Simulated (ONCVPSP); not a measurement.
## PBE ONCV dataset for strontium, fully relativistic all-electron reference.

strontium, optimised norm-conserving Vanderbilt (ONCV), made with ONCVPSP 4.0.1 (PBE, fully relativistic). Core [Ar] 3d10, reference 4s2 4p6 (charge +2). Waves: 4s: rc 1.55 bohr, ncon 3, nbas 7, qcut 3.9 1/bohr, 2 projectors, debl 2.1 Ha; 4p: rc 1.70 bohr, ncon 4, nbas 9, qcut 4.6 1/bohr, 2 projectors, debl 2.5 Ha; d scattering state at 0.03 Ha: rc 1.55 bohr, ncon 4, nbas 7, qcut 6.3 1/bohr, 2 projectors, debl 2.4 Ha. Local part: polynomial inside 1.45 bohr (lpopt 5, dvloc0 -1 Ha). Core correction: Teter function, fcfact 6, rcfact 1.4.

Open shells are filled in proportion to 2j + 1.

In the d channel the program set the typed energies aside and used 0.050, 2.450 Ha (j = l + 1/2; the other j can differ).

All-electron outer shells of the reference configuration (PBE, scalar-relativistic, ld1.x):

```tsv
shell	level (eV)	outermost node (bohr)	outermost maximum (bohr)
4p	-36.52	0.61	1.32
```

**Question.** Estimate the cutoffs (Ha) at which the residual kinetic energy of the hardest occupied pseudo-wave falls to 1 and 0.1 mHa per electron.

**Answer.** 54 Ha and 99 Ha.

**Question.** What does a ghost test show?

**Answer.** No bound ghost flagged but for a GHOST(-) flag that falls on a real empty level of the atom; GHOST(+) flagged for s at 127.5 eV.

**Question.** Which valence shell sets the plane-wave cutoff?

**Answer.** 4s: 54 Ha for 1 mHa per electron, against 8 Ha for 4p.

**Question.** Tests: 4s2 4p6 5s2; 4s2 4p6 5s1; 4s2 4p6 5s1.5; 4s2 4p6 5s1 5p1. Which has the largest error in its energy relative to the reference configuration, and how large is it?

**Answer.** 4s2 4p6 5s2, with -1.7 meV (all-electron minus pseudo) on -16.89 eV.

Cost: the ONCVPSP run behind this took 6.5 s (wall time) on one thread (processor not recorded).
